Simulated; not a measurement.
U, configuration [Rn] 5f3 6d1 7p2 (not the ground configuration). All-electron calculation, scalar-relativistic Kohn-Sham, PBE, spin-polarised, spherical densities, point nucleus; open shells are filled with parallel spins first (spin-orbit coupling, left out, can overturn this in heavy ions). Program: a radial shooting solver on a logarithmic mesh with Libxc functionals.

Normalised radial functions P(r) = r R(r), r in bohr:

r           6s up  6d down
0.001462   0.0837   0.0000
0.002029   0.0995   0.0000
0.002817   0.1149   0.0001
0.00391    0.1268   0.0003
0.005471   0.1300   0.0006
0.007595   0.1171   0.0014
0.01054    0.0798   0.0033
0.01464    0.0124   0.0074
0.02032   -0.0797   0.0159
0.02821   -0.1673   0.0320
0.03916   -0.1919   0.0592
0.05436   -0.0907   0.0958
0.07546    0.1227   0.1264
0.1047     0.2739   0.1153
0.1454     0.1238   0.0260
0.2019    -0.2594  -0.1155
0.2825    -0.3362  -0.1798
0.3921     0.1738  -0.0405
0.5443     0.5594   0.2047
0.7556     0.0812   0.2742
1.049     -0.7556   0.0243
1.456     -0.9820  -0.3634
2.021     -0.5883  -0.6099
2.806     -0.1840  -0.6029
3.895     -0.0283  -0.4322
5.407     -0.0018  -0.2079
7.507     0.0000  -0.0592
10.42     0.0000  -0.0116
14.47     0.0000  -0.0014

6s up: eigenvalue -51.107 eV, 5 radial nodes at r = 0.0154, 0.0632, 0.163, 0.358, 0.779 bohr, <r> = 1.47 bohr, 90 % of the charge inside 2.09 bohr. 6d down (empty): eigenvalue -3.220 eV, 3 radial nodes at r = 0.155, 0.414, 1.07 bohr, <r> = 2.96 bohr, 90 % of the charge inside 4.53 bohr.

Time and hardware: the run behind this took 0.3 s of wall time on one thread (processor not recorded).
